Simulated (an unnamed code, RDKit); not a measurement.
Molecule: C$_{2}$H$_{8}$GeO, charge 0, multiplicity 1. SMILES: CC[O][GeH3]

Atoms: C1, C2, O3, Ge4, H5, H6, H7, H8, H9, H10, H11, H12. Bonds: C1-C2, C1-H5, C1-H6, C1-H7, C2-O3, C2-H8, C2-H9, O3-Ge4, Ge4-H10, Ge4-H11, Ge4-H12.

Optimised bond lengths (Å) and angles (degrees) at several levels: UFF with RDKit; SVWN5/def2-TZVP with the unnamed code; PBE/def2-TZVP with the unnamed code; B3LYP-D3(BJ)/def2-TZVP with the unnamed code; PBE0/def2-TZVP with the unnamed code.

| coordinate | UFF | SVWN5/def2-TZVP | PBE/def2-TZVP | B3LYP-D3(BJ)/def2-TZVP | PBE0/def2-TZVP |
|---|---|---|---|---|---|
| C1-C2 | ___ | 1.498 | 1.518 | 1.515 | 1.510 |
| C1-H5 | ___ | 1.101 | 1.099 | 1.091 | 1.092 |
| C1-H7 | ___ | 1.102 | 1.100 | 1.092 | 1.093 |
| C2-O3 | ___ | 1.407 | 1.431 | 1.422 | 1.412 |
| C2-H8 | ___ | 1.113 | 1.109 | 1.099 | 1.101 |
| O3-Ge4 | ___ | 1.776 | 1.804 | 1.789 | 1.779 |
| Ge4-H10 | ___ | 1.533 | 1.541 | 1.532 | 1.531 |
| Ge4-H11 | ___ | 1.546 | 1.553 | 1.543 | 1.542 |
| C2-C1-H5 | ___ | 110.3 | 110.5 | 110.4 | 110.4 |
| C2-C1-H7 | ___ | 110.9 | 110.4 | 110.5 | 110.5 |

Question: Fill in the missing entries.

Answer: 
- C1-C2, UFF: 1.521
- C1-H5, UFF: 1.111
- C1-H7, UFF: 1.111
- C2-O3, UFF: 1.405
- C2-H8, UFF: 1.114
- O3-Ge4, UFF: 1.801
- Ge4-H10, UFF: 1.550
- Ge4-H11, UFF: 1.550
- C2-C1-H5, UFF: 110.0
- C2-C1-H7, UFF: 109.8
